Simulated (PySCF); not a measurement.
## Zero-point energy and free energy from harmonic frequencies

System: C2H5 (SMILES [CH2]C), doublet, at the geometry optimised at the base level. Level: PBE0/6-31G, frequencies run with PySCF. Sums are taken with unrounded values, so a last digit can differ.

Electronic energy -79.034279 Eh; harmonic frequencies (cm⁻¹, unscaled): 99, 500, 843, 1019, 1106, 1226, 1457, 1501, 1527, 1533, 2998, 3091, 3141, 3192, 3302. At 298.15 K and 1 atm the ideal-gas enthalpy is -78.968928 Eh and the entropy 61.37 cal/(mol K).

Question: Work out the zero-point energy, the thermal part of the enthalpy and the Gibbs energy.

Answer: The frequencies add up to 26536 cm⁻¹; half of that over 219474.6 cm⁻¹/Eh is 0.06045 Eh = 37.94 kcal/mol (the program: 37.94). H - E - ZPE = 3.07 kcal/mol comes from translation, rotation, pV and thermally filled vibrations (RT = 0.592 kcal/mol). TS = 298.15 × 61.37/1000 = 18.30 kcal/mol = 0.02916 Eh, so G = H - TS = -78.99809 Eh.
